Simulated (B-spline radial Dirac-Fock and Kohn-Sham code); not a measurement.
## Photoemission from Pa³⁺ at 2960 eV, detector at θ = 60°, φ = 180°

System: Pa³⁺ in the configuration 1s2 2s2 2p6 3s2 3p6 3d10 4s2 4p6 4d10 4f14 5s2 5p6 5d10 5f2 6s2 6p6. Model: Dirac-Hartree-Slater photoionisation with a Latter tail; cross sections with all multipoles, angular parameters from the dipole term and its interference with E2. Program: an atomic code on a B-spline grid. Thresholds are orbital energies of the model. For linearly polarised light dσ/dΩ = σ/(4π) [1 + β P₂(cos θ) + (δ + γ cos²θ) sin θ cos φ], with θ from the polarisation vector and φ the angle between the beam and the projection of the electron momentum on the plane normal to the polarisation. The dipole factor is 1 + βP₂ and the non-dipole term is the rest of the bracket. Open shells are filled statistically over j.

```csv
subshell,threshold (eV),σ (kb),β,γ,δ,dipole factor,non-dipole term,dσ/dΩ (kb/sr)
4s,1386.3,11.4,1.73,0.76,-0.001,0.784,-0.164,0.565
4p1/2,1234.4,13.8,1.53,0.46,0.001,0.809,-0.100,0.776
4p3/2,1014.3,37.8,1.49,0.16,0.000,0.813,-0.036,2.34
4d3/2,767.4,47.3,1.26,-0.06,0.020,0.843,-0.004,3.16
4d5/2,726.5,66.4,1.33,-0.04,0.018,0.833,-0.008,4.36
4f5/2,400.9,33.8,1.07,0.44,0.123,0.866,-0.201,1.79
4f7/2,390.2,42.2,1.06,0.46,0.123,0.868,-0.207,2.22
5s,328.9,3.42,1.77,0.50,-0.002,0.779,-0.106,0.183
5p1/2,269.6,3.79,1.68,0.22,-0.010,0.791,-0.039,0.227
5p3/2,217.6,9.35,1.62,0.05,-0.004,0.798,-0.008,0.588
5d3/2,129.6,8.78,1.38,-0.01,0.023,0.828,-0.017,0.567
5d5/2,121.8,12.1,1.41,0.03,0.020,0.824,-0.023,0.774
5f5/2,30.74,0.403,1.10,0.48,0.116,0.862,-0.204,0.0211
5f7/2,29.85,0.493,1.08,0.50,0.116,0.865,-0.209,0.0257
6s,73.33,0.736,1.78,0.45,-0.003,0.778,-0.095,0.0400
6p1/2,55.73,0.704,1.70,0.18,-0.011,0.788,-0.030,0.0425
6p3/2,46.59,1.62,1.64,0.03,-0.004,0.795,-0.004,0.102
```

Values without a named source are computed, but for edge energies of neutral atoms, which are taken from tables.
